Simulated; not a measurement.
Consider the ligand exchange at a B–C bond: `C=[C]([AlH2])BO` + `CCO` → `CCOBO` + `C=[CH][AlH2]`.

Isolated molecules relaxed with PBE0-D4/def2-TZVP; ΔE leaves out vibrations. CBS: MP2 limit from def2 TZ/QZ plus the TZ coupled-cluster correction, frozen cores. DFT in def2-TZVPP. One conformer a species, not always the lowest.

| species | B2PLYP energy (Eh) |
| --- | --- |
| `C=[C]([AlH2])BO` | -422.14830 |
| `CCO` | -154.97662 |
| `CCOBO` | -255.72828 |
| `C=[CH][AlH2]` | -321.44667 |

**Question.** Work out ΔE.

**Answer.** ΔE = (-255.72828) + (-321.44667) − (-422.14830) − (-154.97662) = -0.05003 Eh = -31.4 kcal/mol. CCSD(T)/CBS gives -30.1 kcal/mol.

Largest T1 diagnostic among the species: 0.013.

In def2-TZVPP, CCSD(T) changes the Hartree–Fock value by +3.0 kcal/mol (the triples alone add +0.5 kcal/mol) and MP2 changes it by +3.3 kcal/mol.

Wall times of runs on species here: PBE0-D4/def2-TZVP vibrational analysis (3 runs), 63 s to 2.5 min each. They ran on 2 to 4 threads (processor not recorded). Development build of the program.
